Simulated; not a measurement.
Consider the substitution at a C–Si bond: `BO[SiH2]C#C` + `C[SeH]` → `C#C[Se]C` + `BO[SiH3]`.

Gas-phase electronic energies from the program, PBE0-D4/def2-TZVP geometries. CCSD(T)/CBS adds triple-zeta CCSD(T) − MP2 to the extrapolated MP2 energy (def2 sets, frozen cores). DFT in def2-TZVPP. For Se outer-core shells are correlated without core-valence functions, which leaves a few kJ/mol of doubt a bond. Scalar relativity is left out up to krypton. Each species was taken in one conformer, which may not be the lowest.

`BO[SiH2]C#C`:

```xyz
10

B     1.688   -1.010    1.020
O     0.561   -0.272    1.072
Si   -0.021    0.915    0.079
C    -1.467    0.274   -0.820
C    -2.425   -0.129   -1.431
H     2.485   -0.830    0.136
H     1.863   -1.831    1.875
H    -0.434    2.050    0.930
H     1.022    1.321   -0.893
H    -3.272   -0.489   -1.968
```

`C[SeH]`:

Z-matrix (Å, degrees):
```
C
Se 1 1.949
H 1 1.088 2 110.6
H 1 1.087 2 110.6 3 -123.3
H 1 1.089 2 106.0 3 118.4
H 2 1.468 1 95.4 3 61.7
```

`C#C[Se]C`:

```xyz
8

C    -1.784   -0.188    1.517
C    -0.714   -0.505    1.063
Se    0.907   -1.035    0.428
C     1.048    0.245   -1.034
H    -2.730    0.094    1.917
H     0.230    0.092   -1.734
H     1.041    1.257   -0.637
H     2.002    0.039   -1.520
```

`BO[SiH3]`:

Cartesian coordinates in Å:
```
B 1.273 -0.886 0.197
O 0.665 0.311 0.092
Si -0.918 0.742 -0.143
H 0.627 -1.898 0.118
H 2.459 -0.902 0.368
H -1.768 -0.472 -0.252
H -0.994 1.538 -1.391
H -1.344 1.567 1.012
```

| level | ΔE (kcal/mol) |
| --- | --- |
| BHLYP | 17.1 |
| CCSD(T)/def2-SVP | 16.3 |

(1) What does CCSD(T)/CBS give? (Estimate.)

Largest T1 diagnostic among the species: 0.014.

Answers

(1) The program gave: +16.9 kcal/mol. The listed levels differ from it by 0.2, -0.6 kcal/mol.

From PBE to PBE0 (25 % exact exchange), in def2-TZVPP and without D4, ΔE moves by +1.0 kcal/mol. In def2-TZVPP, CCSD(T) changes the Hartree–Fock value by −2.2 kcal/mol (the triples alone add −0.5 kcal/mol) and MP2 changes it by −3.2 kcal/mol. Leaving LDA and LC-ωPBE aside and taking each functional with its dispersion term where it has one, the values, not all of them listed here, spread over 2.7 kcal/mol, from revPBE-D4 to BHLYP-D4.

CCSD(T)/CBS has its own doubt, a few kJ/mol and more with outer-core shells, so smaller differences from it don't rank the levels.

Wall-clock times of runs on species here (6 to 10 atoms): revPBE-D4/def2-TZVPP single point (4 runs), 0.8 to 2.4 s each; PBE0-D4/def2-TZVPP single point (4 runs), 1 to 3.5 s each; BHLYP-D4/def2-TZVPP single point (4 runs), 1 to 3.7 s each; LC-wPBE/def2-TZVPP single point (3 runs), 0.95 to 3 s each; PBE0-D4/def2-TZVP relaxation (4 runs), 9.5 to 25 s each; PBE0-D4/def2-TZVP vibrational analysis (4 runs), 25 s to 2.5 min each. They ran on 2 to 4 threads of various Arm Neoverse and Intel Xeon processors (where recorded). Some hosts were shared, so the times are rough. The program was a development build.
